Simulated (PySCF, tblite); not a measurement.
Isomers of C8H15P. All values are computed: GFN2-xTB (tblite) harmonic vibrations without scaling, gas phase. Against measured fundamentals such values can be off by several per cent, at times by over 20. One conformer each.

Electronic energies: PBE0/pcSseg-1 single points on the GFN2-xTB geometries (PySCF, gas phase).

```
                SMILES  electronic energy, lowest = 0 (kcal/mol)
      CC(C)(C)P1C=CCC1                                       0.0
       C1CCP(C2CC2)CC1                                       2.1
        CC#CP(C)CC(C)C                                      25.3
       C=CP1(=C)CCCCC1                                      37.6
     C=P1(C(C)C)CC=CC1                                      36.0
C=CC[P@@](=C)(C)C(=C)C                                      57.5
        C=CP(C)C1CCCC1                                       6.6
```

Question: How do GFN2-xTB zero-point energies change the relative energies?

Answer: 
```
                SMILES  ZPE (kcal/mol)  of it from modes above 1550 cm⁻¹  electronic (kcal/mol)  with ZPE, lowest = 0 (kcal/mol)  lowest mode (cm⁻¹)  rings
      CC(C)(C)P1C=CCC1           130.6                              66.8                    0.0                              0.0                  55      1
       C1CCP(C2CC2)CC1           132.2                              64.1                    2.1                              3.8                  40      2
        C=CP(C)C1CCCC1           130.8                              66.8                    6.6                              6.9                  42      1
        CC#CP(C)CC(C)C           128.3                              67.6                   25.3                             23.1                  25      0
     C=P1(C(C)C)CC=CC1           127.7                              66.5                   36.0                             33.1                  51      1
       C=CP1(=C)CCCCC1           128.6                              66.2                   37.6                             35.6                  79      1
C=CC[P@@](=C)(C)C(=C)C           125.2                              69.6                   57.5                             52.2                  41      0
```

The zero-point energies span 7.0 kcal/mol, from `C=CC[P@@](=C)(C)C(=C)C` to `C1CCP(C2CC2)CC1`. The order is unchanged.

Question: And how do the electronic energies of GFN2-xTB itself compare?

Answer: `CC(C)(C)P1C=CCC1` 3.1; `C1CCP(C2CC2)CC1` 0.0; `C=CP(C)C1CCCC1` 9.2; `CC#CP(C)CC(C)C` 28.3; `C=P1(C(C)C)CC=CC1` 39.3; `C=CP1(=C)CCCCC1` 40.9; `C=CC[P@@](=C)(C)C(=C)C` 68.7 kcal/mol, lowest = 0. Against the energies above, taken from the same isomer `CC(C)(C)P1C=CCC1`, the largest difference is 8.1 kcal/mol.

Question: What do entropy and thermal enthalpy add at 298.15 K and 1 bar (rigid rotor, harmonic oscillator, one conformer each)?

Answer: 
```json
{"SMILES": "CC(C)(C)P1C=CCC1", "point group": "C1", "symmetry number": "1", "S (cal/(mol K))": "100.3", "H − H(0) (kcal/mol)": "7.48", "ZPE + H − H(0) − TS (kcal/mol)": "108.1"}
{"SMILES": "C1CCP(C2CC2)CC1", "point group": "Cs", "symmetry number": "1", "S (cal/(mol K))": "96.8", "H − H(0) (kcal/mol)": "6.70", "ZPE + H − H(0) − TS (kcal/mol)": "110.1"}
{"SMILES": "C=CP(C)C1CCCC1", "point group": "C1", "symmetry number": "1", "S (cal/(mol K))": "102.3", "H − H(0) (kcal/mol)": "7.41", "ZPE + H − H(0) − TS (kcal/mol)": "107.8"}
{"SMILES": "C=P1(C(C)C)CC=CC1", "point group": "C1", "symmetry number": "1", "S (cal/(mol K))": "101.9", "H − H(0) (kcal/mol)": "7.72", "ZPE + H − H(0) − TS (kcal/mol)": "105.0"}
{"SMILES": "C=CP1(=C)CCCCC1", "point group": "C1", "symmetry number": "1", "S (cal/(mol K))": "99.0", "H − H(0) (kcal/mol)": "7.35", "ZPE + H − H(0) − TS (kcal/mol)": "106.4"}
{"SMILES": "C=CC[P@@](=C)(C)C(=C)C", "point group": "C1", "symmetry number": "1", "S (cal/(mol K))": "109.9", "H − H(0) (kcal/mol)": "8.65", "ZPE + H − H(0) − TS (kcal/mol)": "101.1"}
```

Not tabulated: `CC#CP(C)CC(C)C` (lowest mode only 25 cm⁻¹).

Wall time of the runs with 24 atoms in the input, where recorded: PBE0/pcSseg-1 NMR shielding in PySCF (7 runs), 50 s to 2.7 min each. They ran on one thread of various Arm Neoverse and Intel Xeon processors (where recorded). Some hosts were shared with other jobs, which can slow a run.
